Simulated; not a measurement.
The gradient vanishes at this geometry of Se2Br2.

```xyz
4

Se     0.0460    -1.0673    -0.8849
Se    -1.0432    -0.2299     0.8850
Br     2.3999    -0.8129    -0.5273
Br    -1.4027     2.1102     0.5271
```
Charge 0, spin multiplicity 1.

**Question.** A frequency calculation with PBE-D3(BJ)/def2-TZVP, restricted as run follows. What does it show?

**Answer.** Minimum. Harmonic wavenumbers (cm⁻¹): 46, 98, 111, 246, 251, 306. The finite-difference Hessian keeps the D3 coordination weights fixed.
